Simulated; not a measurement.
`C=NB(F)F` + H–F → `FB(F)F` + `C=N` at 400 K and 1 bar (ligand exchange at a B–N bond).

Gas-phase electronic energies from the program, PBE0-D4/def2-TZVP geometries. CCSD(T)/CBS is the MP2 limit (def2-TZVPP, def2-QZVPP) plus CCSD(T) − MP2 in def2-TZVPP, frozen cores. This one scheme is used for every species. One conformer a species, not always the lowest.

```
   species  CCSD(T)/CBS energy (Eh)  H − E (kJ/mol)  S (J/(mol·K))
`C=NB(F)F`               -318.45710           131.3          328.6
       H–F               -100.39570            36.5          182.2
  `FB(F)F`               -324.35731            50.1          270.4
     `C=N`                -94.52360           119.4          238.9
```

H − E and S are ideal-gas, rigid-rotor, harmonic terms from PBE0-D4/def2-TZVP, for one conformer and one mirror image of each species. 1 Eh = 2625.50 kJ/mol, R = 8.31446 J/(mol·K).

By hand: ΔE, ΔH, ΔS and ΔG.

ΔE = (-324.35731) + (-94.52360) − (-318.45710) − (-100.39570) = -0.02811 Eh = -73.8 kJ/mol. Δ(H − E) = 50.1 + 119.4 − 131.3 − 36.5 = 1.7, so ΔH = -72.1 kJ/mol. ΔS = 270.4 + 238.9 − 328.6 − 182.2 = -1.5 J/(mol·K). ΔG = -72.1 − 400 × (-1.5)/1000 = -71.5 kJ/mol.

By hand: the equilibrium constant, and the temperature at which ΔG would vanish if ΔH and ΔS stayed fixed.

log₁₀ K = −ΔG/(RT ln 10) = 9.3. ΔG = 0 at ΔH/ΔS = 48067 K, far beyond where these terms or the molecules hold.

The number of gas molecules stays the same, so ΔS is small and ΔH decides. A doubt of 5 kJ/mol in ΔE shifts log₁₀ K by 0.7 here. Other conformers and mirror images would add mixing entropy, several J/(mol·K) or more a flexible species. These are equilibria of isolated gas molecules and say nothing of rates. Largest T1 diagnostic: 0.013 (customary marks: 0.02 for closed shells, 0.045 for open ones).

Wall times of runs on species here (2 to 7 atoms): PBE0-D4/def2-TZVPP single point (4 runs), 0.15 to 2.1 s each; PBE0-D4/def2-TZVP relaxation (4 runs), 0.76 to 28 s each; PBE0-D4/def2-TZVP vibrational analysis (4 runs), 1.2 to 74 s each; CCSD(T)/def2-QZVPP single point (3 runs), 0.75 to 21 s each. They ran on 2 to 4 threads of Arm Neoverse V2 or Intel Xeon 6975P-C (where recorded). Some hosts were shared, so the times are rough. The program was a development build.
